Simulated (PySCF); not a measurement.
**Simulated absorption spectrum**

Species: C6H4FN2P.
Numbering: `[CH3:1][c:2]1[n:3][cH:4][c:5]([F:6])[c:7]([C:8]#[N:9])[p:10]1` (hydrogens: H11, H12, H13 on C1; H14 on C4)

Method used: PySCF, TDDFT wB97X-D/def2-SVPD, vertical, gas phase, core orbitals frozen in the response. Isolated species at its GFN2-xTB geometry, gas phase.

Computed states:

| state | E (eV) | f |
| --- | --- | --- |
| S1 | 3.54 | 0.0045 |
| S2 | 4.26 | 0.086 |
| S3 | 4.44 | 0.0000 |
| S4 | 5.02 | 0.026 |
| S5 | 5.40 | 0.0051 |
| S6 | 5.58 | 0.426 |
| S7 | 6.20 | 0.0027 |
| S8 | 6.39 | 0.217 |

Broadening: Gaussians 0.4 eV wide at half height, area fixed by f = 4.319×10⁻⁹ ∫ε dν̃. The cross-section is σ = 3.8235×10⁻²¹ ε cm², given in Mb (10⁻¹⁸ cm²). The width is an assumption, not a result. The curve ends short of the highest state used, and states not computed would add to its high-energy end.

Question: What does the envelope look like, and where are its maxima?

Answer: 
(λ (nm), σ (Mb)): (214.1, 51.26), (217.9, 89.58), (221.6, 110.08), (225.4, 99.45), (229.2, 67.82), (232.9, 37.42), (236.7, 18.11), (240.5, 10.08), (244.2, 7.83), (248.0, 6.92), (251.8, 5.66), (255.5, 4.05), (259.3, 2.59), (263.1, 1.84), (266.8, 2.12), (270.6, 3.72), (274.4, 6.75), (278.2, 10.99), (281.9, 15.55), (285.7, 19.57), (289.5, 21.86), (293.2, 21.88), (297.0, 19.79), (300.8, 16.28), (304.5, 12.38), (308.3, 8.63), (312.1, 5.60), (315.8, 3.48), (319.6, 2.08), (323.4, 1.29), (327.1, 0.93), (330.9, 0.82), (334.7, 0.86), (338.5, 0.96), (342.2, 1.07), (346.0, 1.14), (349.8, 1.17), (353.5, 1.14), (357.3, 1.07), (361.1, 0.95), (364.8, 0.82), (368.6, 0.67), (372.4, 0.53), (376.1, 0.41), (379.9, 0.30), (383.7, 0.22), (387.4, 0.15), (391.2, 0.10), (395.0, 0.07), (398.7, 0.05), (402.5, 0.03), (406.3, 0.02), (410.1, 0.01), (413.8, 0.01), (417.6, 0.00), (421.4, 0.00)

Maxima: 350 nm (3.54 eV), ε about 310, made up of S1 (100%); 291 nm (4.26 eV), ε about 5800, made up of S2 (100%); 222 nm (5.58 eV), ε about 29000, made up of S6 (99%) (ε in L mol⁻¹ cm⁻¹; maxima over ε = 5, shares over 10%).

Question: What would ε be at 5.58 eV, the highest of these maxima, with half the width (0.2 eV)?

Answer: About 57500 L mol⁻¹ cm⁻¹ against 28900, a factor of about 1.99; a lone state at its own centre would give exactly 2.

Question: Coming from long wavelengths, where does ε first pass 100 L mol⁻¹ cm⁻¹?

Answer: At about 377 nm (3.29 eV), 0.25 eV below S1.

Question: On this curve, what absorbance would a 10⁻⁴ mol/L sample give at 254 nm over a 1 cm path?

Answer: 254 nm is 4.881 eV, where ε is about 1200 L mol⁻¹ cm⁻¹, so A = ε c l ≈ 0.12 (Beer–Lambert, with the gas-phase spectrum and the assumed width).

Cost: the TDDFT wB97X-D/def2-SVPD run behind this (14 atoms in its input) took 3.5 min of wall time on one thread (processor not recorded).
